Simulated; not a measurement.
Reaction (cleavage of the Si–Ga bond): `C[C](=O)[GaH][SiH3]` + `N[SiH](Cl)Cl` → `[SiH3]N[SiH](Cl)Cl` + `C[C](=O)[GaH2]`

Isolated molecules relaxed with PBE0-D4/def2-TZVP; ΔE leaves out vibrations. CBS: MP2 limit from def2 TZ/QZ plus the TZ coupled-cluster correction, frozen cores. Functionals use def2-TZVPP. B3LYP here is the variant with VWN-RPA as its local correlation; programs differ in this. For Ga outer-core shells are correlated without core-valence functions, which leaves a few kJ/mol of doubt a bond. Scalar relativity is left out up to krypton. Each species was taken in one conformer, which may not be the lowest.

```tsv
level	ΔE (kJ/mol)	difference from CCSD(T)/CBS
LDA (SPW92)	-15.6	14.4
PBE-D4	-12.8	17.2
revPBE-D4	-16.8	13.2
BLYP-D4	-25.4	4.6
r2SCAN-D4	-23.8	6.2
B97M-V	-30.6	-0.6
PBE0-D4	-19.4	10.6
B3LYP-D4	-29.4	0.6
r2SCANh-D4	-25.2	4.8
r2SCAN0-D4	-27.2	2.8
BHLYP-D4	-36.9	-6.9
CAM-B3LYP-D4	-35.4	-5.4
ωB97X-V	-31.8	-1.8
ωB97M-V	-33.6	-3.6
B2PLYP	-31.5	-1.5
PBE-QIDH	-29.0	1.0
PBE	-10.6	19.4
revPBE	-9.1	20.9
BLYP	-20.4	9.6
r2SCAN	-23.2	6.8
PBE0	-17.6	12.4
B3LYP	-25.9	4.1
r2SCANh	-24.6	5.4
BHLYP	-35.3	-5.3
CAM-B3LYP	-33.6	-3.6
LC-ωPBE	-27.7	2.3
HF/def2-SVP	-43.7	-13.7
MP2/def2-SVP	-37.5	-7.5
CCSD/def2-SVP	-33.0	-3.0
CCSD(T)/def2-SVP	-31.7	-1.7
HF/def2-TZVPP	-46.5	-16.5
SCS-MP2/def2-TZVPP	-40.5	-10.5
CCSD/def2-TZVPP	-33.2	-3.2
CCSD(T)/def2-TZVPP	-31.3	-1.3
HF/def2-QZVPP	-48.6	-18.6
MP2/def2-QZVPP	-37.8	-7.8
SCS-MP2/def2-QZVPP	-40.8	-10.8
HF/CBS(def2)	-48.9	-18.9
MP2/CBS(def2)	-36.5	-6.5
CCSD/CBS(def2)	-31.9	-1.9
CCSD(T)/CBS	-30.0	0
```

Largest T1 diagnostic among the species: 0.017.

In def2-TZVPP, CCSD(T) changes the Hartree–Fock value by +15.2 kJ/mol (the triples alone add +1.9 kJ/mol) and MP2 changes it by +8.8 kJ/mol. Leaving LDA and LC-ωPBE aside and taking each functional with its dispersion term where it has one, the values spread over 24.1 kJ/mol, from BHLYP-D4 to PBE-D4. LDA lies −5.0 kJ/mol from PBE without D4.

CCSD(T)/CBS has its own doubt, a few kJ/mol and more with outer-core shells, so smaller differences from it don't rank the levels.

Wall times of runs on species here (7 to 12 atoms): BLYP-D4/def2-TZVPP single point (4 runs), 1.8 to 2.6 s each; PBE0-D4/def2-TZVPP single point (4 runs), 2.8 to 4.6 s each; B3LYP-D4/def2-TZVPP single point (4 runs), 3.9 to 7 s each; r2SCANh-D4/def2-TZVPP single point (4 runs), 4.4 to 7.5 s each; wB97M-V/def2-TZVPP single point (4 runs), 9 to 16 s each; PBE0-D4/def2-TZVP vibrational analysis (4 runs), 90 s to 4 min each. They ran on 2 to 4 threads of various AMD EPYC and Arm Neoverse processors. The hosts were shared with other jobs. The program was a development build.
